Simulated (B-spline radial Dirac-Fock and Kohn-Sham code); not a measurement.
## Scattering functions of At⁶⁵⁺

System: At⁶⁵⁺, configuration 1s2 2s2 2p6 3s2 3p6 3d2.

Level of theory: Dirac-Fock orbitals of the configuration average with a finite nucleus; an atomic code on a B-spline grid. f₀ is the Fourier transform of the spherical electron density, S the Waller-Hartree incoherent function, and s = sin θ/λ.

```
s (Å⁻¹)      f₀       S
      0  20.000   0.000
    0.1  19.977   0.023
   0.12  19.967   0.033
   0.14  19.956   0.045
   0.17  19.935   0.067
   0.21  19.901   0.102
   0.26  19.848   0.156
   0.32  19.770   0.235
   0.39  19.660   0.347
   0.48  19.489   0.520
   0.59  19.235   0.775
   0.72  18.878   1.129
   0.88  18.359   1.636
   1.08  17.606   2.353
   1.32  16.586   3.295
   1.61  15.248   4.485
   1.97  13.544   5.940
   2.42  11.532   7.609
   2.96   9.499   9.314
   3.62   7.700  10.970
   4.43   6.339  12.497
   5.42   5.360  13.879
   6.63   4.466  15.171
```

f₀ starts at the number of electrons, 20, and has fallen to half at s ≈ 2.83 Å⁻¹. The sum of ⟨r²⟩ over the electrons is 0.3069 bohr².

Values without a named source are computed, but for edge energies of neutral atoms, which are taken from tables.
